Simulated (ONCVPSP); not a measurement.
# PBEsol ONCV dataset for Se (Z = 34), scalar-relativistic all-electron reference.

ONCVPSP 4.0.1 was run on this input:

```
# ATOM AND REFERENCE CONFIGURATION
# atsym  z   nc   nv     iexc    psfile
  Se 34.00    3    5  -116133      upf
#
#   n    l    f
    1    0    2.00
    2    0    2.00
    2    1    6.00
    3    0    2.00
    3    1    6.00
    3    2   10.00
    4    0    2.00
    4    1    4.00
#
# PSEUDOPOTENTIAL AND OPTIMIZATION
# lmax
    2
#
#   l,   rc,      ep,       ncon, nbas, qcut
    0    0.95    0.00    3    7   13.30
    1    0.95    0.00    5    9   15.60
    2    0.65    0.00    4    8   20.90
#
# LOCAL POTENTIAL
# lloc, lpopt,  rc(5),   dvloc0
    4    5    0.50    2.00
#
# VANDERBILT-KLEINMAN-BYLANDER PROJECTORs
# l, nproj, debl
    0    2    0.60
    1    2    2.90
    2    2    0.70
#
# MODEL CORE CHARGE
# icmod, fcfact, rcfact
    2    0.30    1.20
#
# LOG DERIVATIVE ANALYSIS
# epsh1, epsh2, depsh
   -9.00    5.00    0.04
#
# OUTPUT GRID
# rlmax, drl
    6.00    0.01
#
# TEST CONFIGURATIONS
# ncnf
    4
# nvcnf
#   n    l    f
    5
    3    0    2.00
    3    1    6.00
    3    2   10.00
    4    0    2.00
    4    1    3.00
#
    5
    3    0    2.00
    3    1    6.00
    3    2   10.00
    4    0    2.00
    4    1    2.00
#
    5
    3    0    2.00
    3    1    6.00
    3    2   10.00
    4    0    2.00
    4    1    1.00
#
    5
    3    0    2.00
    3    1    6.00
    3    2    9.00
    4    0    2.00
    4    1    4.00
#
```

Command:

```bash
oncvpsp.x < Se.dat > Se.out
```

Resulting log (shortened: citation, most of the input echo, consistency checks and plot data are left out):

```
ONCVPSP  (Optimized Norm-Conservinng Vanderbilt PSeudopotential)
scalar-relativistic version 4.0.1

#   n    l    f        energy (Ha)
    1    0    2.00    -4.5919527E+02
    2    0    2.00    -5.9017896E+01
    2    1    6.00    -5.1924328E+01
    3    0    2.00    -7.8309237E+00
    3    1    6.00    -5.6136511E+00
    3    2   10.00    -1.9521133E+00
    4    0    2.00    -6.3547018E-01
    4    1    4.00    -2.3925070E-01

Reference configufation results
  iterations    24
  all-electron total energy (Ha)   -2.42830219D+03

Begin loop to  construct optimized pseudo wave functions
and semi-local pseudopoentials for all angular momenta

Calculating optimized projector #   1

 for l=   0

    Fraction of norm inside rc  0.945514
    Optimizing pswf for qcut=  13.28 a_B^-1,  ecut=  88.16 Ha
    Residual kinetic energy error=  2.00D-06 Ha

    Energy error per electron        Cutoff
         Ha          eV             Ha
         0.01000     0.27211       45.96
         0.00100     0.02721       61.41
         0.00010     0.00272       72.01
         0.00001     0.00027       81.03

Calculating optimized projector #   2

 for l=   0

    Fraction of norm inside rc  0.064881
    Optimizing pswf for qcut=  13.28 a_B^-1,  ecut=  88.16 Ha
    Residual kinetic energy error=  1.66D-06 Ha

    Energy error per electron        Cutoff
         Ha          eV             Ha
         0.01000     0.27211       37.16
         0.00100     0.02721       57.24
         0.00010     0.00272       70.68
         0.00001     0.00027       80.85

Calculating optimized projector #   1

 for l=   1

    Fraction of norm inside rc  0.923843
    Optimizing pswf for qcut=  15.61 a_B^-1,  ecut= 121.82 Ha
    Residual kinetic energy error=  3.00D-07 Ha

    Energy error per electron        Cutoff
         Ha          eV             Ha
         0.01000     0.27211       57.43
         0.00100     0.02721       71.69
         0.00010     0.00272       83.65
         0.00001     0.00027       93.12

Calculating optimized projector #   2

 for l=   1

    Fraction of norm inside rc  0.035158
    Optimizing pswf for qcut=  15.61 a_B^-1,  ecut= 121.82 Ha
    Residual kinetic energy error=  1.02D-07 Ha

    Energy error per electron        Cutoff
         Ha          eV             Ha
         0.01000     0.27211       42.09
         0.00100     0.02721       58.00
         0.00010     0.00272       71.84
         0.00001     0.00027       83.06

WARNING wellstate: negative energy specified for n= 4 l=  2
WARNING scattering state with energy  0.25000000
WARNING will be used for the first projector

   Wellstate for l =  2  n =  4
     eigenvalue =   0.2500
     asymptotic potential =   0.7500
     half-point radius =  6.2254

Calculating optimized projector #   1

 for l=   2

    Fraction of norm inside rc  0.611822
    Optimizing pswf for qcut=  20.89 a_B^-1,  ecut= 218.29 Ha
    Residual kinetic energy error=  1.62D-04 Ha

    Energy error per electron        Cutoff
         Ha          eV             Ha
         0.01000     0.27211      170.11
         0.00100     0.02721      197.21
         0.00010     0.00272      262.89
         0.00001     0.00027      562.82

Calculating optimized projector #   2

 for l=   2

    Fraction of norm inside rc  0.013047
    Optimizing pswf for qcut=  20.89 a_B^-1,  ecut= 218.29 Ha
    Residual kinetic energy error=  6.39D-06 Ha

    Energy error per electron        Cutoff
         Ha          eV             Ha
         0.01000     0.27211      113.38
         0.00100     0.02721      156.46
         0.00010     0.00272      188.59
         0.00001     0.00027      213.78

Construct Vanderbilt / Kleinmman-Bylander projectors

B matrix Hermiticity error, ll=   0
   1   2    1.6903E-03

  Orthonormal projector coefficients  3.7838E+01  4.9712E+00

B matrix Hermiticity error, ll=   1
   1   2    9.0448E-04

  Orthonormal projector coefficients  2.0601E+01  2.7734E+00

B matrix Hermiticity error, ll=   2
   1   2    2.1659E-04

  Orthonormal projector coefficients -2.3480E+01 -7.0807E+00

Model core correction analysis
  based on d2Exc/dn_idn_j

d2excae - all-electron derivatives

   -4.833574D-02   -4.573785D-02   -3.846640D-02   -3.536240D-03
   -1.906293D-03
   -4.573796D-02   -4.486980D-02   -3.809413D-02   -4.028679D-03
   -2.186637D-03
   -3.846666D-02   -3.809428D-02   -3.835127D-02   -6.049060D-03
   -3.235775D-03
   -3.536207D-03   -4.028606D-03   -6.048810D-03   -3.033294D-02
   -2.399818D-02
   -1.906311D-03   -2.186646D-03   -3.235751D-03   -2.399859D-02
   -2.389504D-02

d2excps - pseudofunction derivatives with no core correction

   -5.335247D-02   -4.709317D-02   -4.380345D-02   -4.325467D-03
   -2.147309D-03
   -4.709356D-02   -4.612710D-02   -4.311758D-02   -4.155775D-03
   -2.280716D-03
   -4.380395D-02   -4.311765D-02   -4.205568D-02   -6.462670D-03
   -3.523899D-03
   -4.325364D-03   -4.155697D-03   -6.462428D-03   -3.042218D-02
   -2.401522D-02
   -2.147353D-03   -2.280725D-03   -3.523881D-03   -2.401564D-02
   -2.390066D-02

rms 2nd derivative error    2.478018E-03

amplitude prefactor, scale prefactor
    6.7642    1.2891

d2excps - pseudofunction derivatives with core correction

   -4.431812D-02   -4.389602D-02   -4.085431D-02   -3.324775D-03
   -1.905412D-03
   -4.389598D-02   -4.439342D-02   -4.117710D-02   -3.801293D-03
   -2.147537D-03
   -4.085437D-02   -4.117719D-02   -3.978177D-02   -6.144864D-03
   -3.380847D-03
   -3.324724D-03   -3.801211D-03   -6.144617D-03   -3.031211D-02
   -2.398894D-02
   -1.905421D-03   -2.147545D-03   -3.380826D-03   -2.398935D-02
   -2.389079D-02

rms 2nd derivative error    1.494911E-03

Pseudoatom total energy -372.903039

Diagnostic tests using Vanderbilt-Kleinman-Bylander pseudopotentials
  1 or more projectors used as specified by nproj input data

   l    rcore       rmatch      e in        delta e   norm test  slope test

   0   0.9526895   0.9816152  -7.8309237   0.0000278   1.0003583   1.0003368
   0   0.9526895   0.9816152  -0.6354702   0.0000373   1.0001050   1.0000765

   1   0.9526895   0.9816152  -5.6136511   0.0000304   1.0003062   1.0003250
   1   0.9526895   0.9816152  -0.2392507   0.0000329   1.0001484   1.0001149

   2   0.6535497   0.6733928  -1.9521133  -0.0000646   1.0003075   1.0003120
   2   0.6535497   0.6733928   0.2500000  -0.0001220   1.0006235   1.0006235

 Testing for bound ghosts
   n   l    E NL Schr. Eq   E Basis Diag.   E Cutoff

   1   0       -7.830896       -7.830899    209.50
   2   0       -0.635433       -0.468255    209.50

   2   1       -5.613621       -5.613608    436.94
   3   1       -0.239218        0.085478    436.94

   3   2       -1.952178       -1.928051    805.70

 Testing for highly-localized positive-energy ghosts
       l    <radius>/rc     E Basis Diag.   E Cutoff

       0        0.979968       18.413287    209.50  WARNING - GHOST(+)

Test configuration 0

   n   l     f        eae           eps        diff
   1   0  2.0000 -459.19527451
   2   0  2.0000  -59.01789627
   2   1  6.0000  -51.92432822
   3   0  2.0000   -7.83092369   -7.83089585    2.78D-05
   3   1  6.0000   -5.61365113   -5.61362073    3.04D-05
   3   2 10.0000   -1.95211331   -1.95217787   -6.46D-05
   4   0  2.0000   -0.63547018   -0.63543290    3.73D-05
   4   1  4.0000   -0.23925070   -0.23921779    3.29D-05

    Total energies and differences
      AE_ref= -2.42830219D+03  AE_tst= -2.42830219D+03  dif=  0.00D+00
      PS_ref= -3.72903039D+02  PS_tst= -3.72903039D+02  dif=  0.00D+00
      PSP excitation error=  0.00D+00

Test configuration 1

   n   l     f        eae           eps        diff
   1   0  2.0000 -459.58638649
   2   0  2.0000  -59.40586824
   2   1  6.0000  -52.31271640
   3   0  2.0000   -8.21718438   -8.21710369    8.07D-05
   3   1  6.0000   -5.99983704   -5.99970965    1.27D-04
   3   2 10.0000   -2.33761893   -2.33766893   -5.00D-05
   4   0  2.0000   -0.98769296   -0.98763943    5.35D-05
   4   1  3.0000   -0.56660317   -0.56655036    5.28D-05

    Total energies and differences
      AE_ref= -2.42830219D+03  AE_tst= -2.42790346D+03  dif=  3.99D-01
      PS_ref= -3.72903039D+02  PS_tst= -3.72504293D+02  dif=  3.99D-01
      PSP excitation error= -2.12D-05

Test configuration 2

   n   l     f        eae           eps        diff
   1   0  2.0000 -460.04667676
   2   0  2.0000  -59.85982785
   2   1  6.0000  -52.76748483
   3   0  2.0000   -8.66754969   -8.66743503    1.15D-04
   3   1  6.0000   -6.45001095   -6.44972418    2.87D-04
   3   2 10.0000   -2.78640926   -2.78646626   -5.70D-05
   4   0  2.0000   -1.38431836   -1.38424835    7.00D-05
   4   1  2.0000   -0.93678169   -0.93670144    8.02D-05

    Total energies and differences
      AE_ref= -2.42830219D+03  AE_tst= -2.42715497D+03  dif=  1.15D+00
      PS_ref= -3.72903039D+02  PS_tst= -3.71755749D+02  dif=  1.15D+00
      PSP excitation error= -7.28D-05

Test configuration 3

   n   l     f        eae           eps        diff
   1   0  2.0000 -460.56606640
   2   0  2.0000  -60.36920882
   2   1  6.0000  -53.27812439
   3   0  2.0000   -9.17108021   -9.17095740    1.23D-04
   3   1  6.0000   -6.95320328   -6.95268156    5.22D-04
   3   2 10.0000   -3.28741798   -3.28750237   -8.44D-05
   4   0  2.0000   -1.81430489   -1.81421456    9.03D-05
   4   1  1.0000   -1.33956753   -1.33944453    1.23D-04

    Total energies and differences
      AE_ref= -2.42830219D+03  AE_tst= -2.42601934D+03  dif=  2.28D+00
      PS_ref= -3.72903039D+02  PS_tst= -3.70620045D+02  dif=  2.28D+00
      PSP excitation error= -1.50D-04

Test configuration 4

   n   l     f        eae           eps        diff
   1   0  2.0000 -460.12215988
   2   0  2.0000  -59.99783251
   2   1  6.0000  -52.90034026
   3   0  2.0000   -8.68034668   -8.68698251   -6.64D-03
   3   1  6.0000   -6.45437767   -6.45531794   -9.40D-04
   3   2  9.0000   -2.78057810   -2.77762242    2.96D-03
   4   0  2.0000   -1.08846080   -1.08880294   -3.42D-04
   4   1  4.0000   -0.63428481   -0.63422347    6.13D-05

    Total energies and differences
      AE_ref= -2.42830219D+03  AE_tst= -2.42594701D+03  dif=  2.36D+00
      PS_ref= -3.72903039D+02  PS_tst= -3.70548585D+02  dif=  2.35D+00
      PSP excitation error=  7.25D-04
```

The run took about 6.7 s on one core of a shared server CPU.
